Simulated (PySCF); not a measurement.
These are calculated values, ωB97X-D3(BJ)/ma-def2-TZVP in PySCF (grid level 2) at geometries from PBE0-D3(BJ)/ma-def2-SVP. Enthalpies at 298.15 K use unscaled PBE0-D3(BJ)/ma-def2-SVP harmonic frequencies.

Q: Rank by gas-phase deprotonation enthalpies (298 K, kJ/mol) at the best site tried, lowest first.
A. phosphoric acid, `O=P(O)(O)O` (H3O4P)
B. hydrogen iodide, `I` (HI)
C. `C[SiH](C)O` (C2H8OSi)
D. methoxyacetonitrile, `COCC#N` (C3H5NO)
E. N-methylmethanimine, `C=NC` (C2H5N)
F. pyrazole, `c1cn[nH]c1` (C3H4N2)

A: B (1323), A (1381), F (1496), C (1515), D (1573), E (1638).

Sites or products: phosphoric acid: `O=P([O-])(O)O`; pyrazole: `c1cn[n-]c1`; N-methylmethanimine: `C=N[CH2-]`; methoxyacetonitrile: `CO[CH-]C#N`; hydrogen iodide: [I]-; dimethylsilanol: `C[SiH](C)[O-]`.

Others at the same level:
```jsonl
{"molecule": "ethanethiol, CCS (C2H6S)", "gas-phase deprotonation enthalpies (298 K, kJ/mol) at the best site tried": "1502"}
```

Cost: 7 timed runs behind this (inputs of 2 to 12 atoms) took 4.8 s to 17 min of wall time each (median 5.1 min), on one thread of various Arm Neoverse and Intel Xeon processors. The hosts were shared with other jobs, which can slow a run.
